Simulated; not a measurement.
Reaction (formal exchange of groups at a Ga–Si bond): `[CH3][Ga]([CH3])[SiH3]` + `FC1=C(F)N1` → `[CH3][Ga]([CH3])[F]` + `FC1=C([SiH3])N1`

Isolated molecules relaxed with PBE0-D4/def2-TZVP; ΔE leaves out vibrations. CCSD(T)/CBS adds triple-zeta CCSD(T) − MP2 to the extrapolated MP2 energy (def2 sets, frozen cores). Functionals use def2-TZVPP. HSE06 is defined as in plane-wave codes. For Ga outer-core shells are correlated without core-valence functions, which leaves a few kJ/mol of doubt a bond. Scalar relativity is left out up to krypton.

`[CH3][Ga]([CH3])[SiH3]`:

Z-matrix (Å, degrees):
```
C
Ga 1 1.975
H 1 1.093 2 110.5
H 1 1.094 2 109.8 3 117.4
H 1 1.091 2 112.5 3 -121.9
C 2 1.975 1 120.6 3 128.9
Si 2 2.426 1 119.3 3 -53.6
H 6 1.092 2 111.9 1 -23.8
H 6 1.096 2 108.8 1 94.9
H 6 1.092 2 112.0 1 -146.9
H 7 1.494 2 109.9 1 -88.6
H 7 1.491 2 112.9 1 152.3
H 7 1.491 2 112.9 1 30.3
```

`FC1=C(F)N1`:

Cartesian coordinates in Å:
```
F 1.976 0.253 -0.326
C 0.720 0.113 -0.057
C -0.305 -0.033 0.664
F -0.983 -0.170 1.754
N -0.469 -0.457 -0.760
H -0.939 0.294 -1.276
```

`[CH3][Ga]([CH3])[F]`:

```xyz
10

C     0.127    0.099   -1.806
Ga    0.067    0.514    0.102
C    -0.176   -0.563    1.715
F     0.267    2.243    0.444
H     0.859   -0.685   -2.012
H    -0.846   -0.265   -2.146
H     0.387    0.990   -2.378
H    -0.054    0.057    2.604
H    -1.175   -1.006    1.730
H     0.545   -1.382    1.748
```

`FC1=C([SiH3])N1`:

Z-matrix (Å, degrees):
```
Si
C 1 1.821
H 1 1.484 2 107.6
H 1 1.484 2 109.9 3 -120.5
H 1 1.484 2 109.7 3 119.6
C 2 1.279 1 167.5 3 45.1
N 2 1.683 1 134.1 3 167.7
F 6 1.296 2 148.1 1 -46.0
H 7 1.024 2 108.0 1 92.6
```

| level | ΔE (kJ/mol) | difference from CCSD(T)/CBS |
| --- | --- | --- |
| PBE-D4 | -235.7 | 29.3 |
| r2SCAN-D4 | -261.0 | 4.0 |
| PBE0-D4 | -239.5 | 25.5 |
| HSE06 | -240.9 | 24.1 |
| BHLYP | -268.1 | -3.1 |
| RPA@PBE/def2-TZVPP | -253.4 | 11.6 |
| MP2/def2-SVP | -271.3 | -6.3 |
| CCSD/def2-SVP | -254.8 | 10.2 |
| CCSD(T)/def2-TZVPP | -260.8 | 4.2 |
| MP2/def2-QZVPP | -281.9 | -16.9 |
| CCSD(T)/CBS | -265.0 | 0 |

Largest T1 diagnostic among the species: 0.014.

From PBE to PBE0 (25 % exact exchange), in def2-TZVPP and without D4, ΔE moves by −3.8 kJ/mol. At CCSD(T), def2-SVP lies +10.5 kJ/mol from the extrapolated value and def2-TZVPP +4.2 kJ/mol.

CCSD(T)/CBS has its own doubt, a few kJ/mol and more with outer-core shells, so smaller differences from it don't rank the levels.

Wall-clock times of runs on species here (6 to 13 atoms): PBE-D4/def2-TZVPP single point (4 runs), 1.2 to 3.5 s each; PBE0-D4/def2-TZVPP single point (4 runs), 1.5 to 4.6 s each; r2SCAN-D4/def2-TZVPP single point (4 runs), 2.2 to 7 s each; MP2/def2-QZVPP single point (4 runs), 11 to 38 s each; CCSD(T)/def2-TZVPP single point (4 runs), 29 s to 5.3 min each; PBE0-D4/def2-TZVP vibrational analysis (4 runs), 67 s to 3.9 min each. They ran on 2 to 4 threads of Arm Neoverse N1 or Arm Neoverse V1 (where recorded). Some hosts were shared, and the program was a development build.
